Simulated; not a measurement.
Gas-phase electronic energies from the program, PBE0-D4/def2-TZVP geometries. CBS: MP2 limit from def2 TZ/QZ plus the TZ coupled-cluster correction, frozen cores. This one scheme is used for every species. Double bonds are as drawn, so ΔE can hold a change between cis and trans. Functionals use def2-TZVPP. Triplets are unrestricted, without spin–orbit coupling. For Br outer-core shells are correlated without core-valence functions, which leaves a few kJ/mol of doubt a bond. Scalar relativity is left out up to krypton. Each species was taken in one conformer, which may not be the lowest.

Consider the formal loss of a carbene: `FC/C=C/Br` → `F/C=C/Br` + `[CH2]` (triplet).

| level | ΔE (kJ/mol) |
| --- | --- |
| B97M-V | 442.5 |
| ωB97M-V | 444.3 |
| r2SCANh | 416.5 |
| r2SCAN0 | 414.5 |

(1) What does CCSD(T)/CBS give? (Estimate.)

Largest T1 diagnostic among the species: 0.011.

Answers

(1) Computed: +445.8 kJ/mol. The listed levels differ from it by -3.3, -1.5, -29.3, -31.3 kJ/mol.

At CCSD(T), def2-SVP lies −22.4 kJ/mol from the extrapolated value and def2-TZVPP −11.9 kJ/mol. From PBE to PBE0 (25 % exact exchange), in def2-TZVPP and without D4, ΔE moves by −6.6 kJ/mol. In def2-TZVPP, CCSD(T) changes the Hartree–Fock value by +131.1 kJ/mol (the triples alone add +10.5 kJ/mol) and MP2 changes it by +144.9 kJ/mol.

CCSD(T)/CBS has its own doubt, a few kJ/mol and more with outer-core shells, so smaller differences from it don't rank the levels.

Wall-clock times of runs on species here (3 to 9 atoms): PBE0-D4/def2-TZVPP single point (3 runs), 0.5 to 3.6 s each; B97M-V/def2-TZVPP single point (3 runs), 1.1 to 11 s each; PBE0-D4/def2-TZVP relaxation (3 runs), 2.4 to 31 s each; PBE0-D4/def2-TZVP vibrational analysis (3 runs), 1.9 s to 1.9 min each. They ran on 2 to 4 threads of various AMD EPYC and Arm Neoverse processors. The hosts were shared, and the program was a development build.
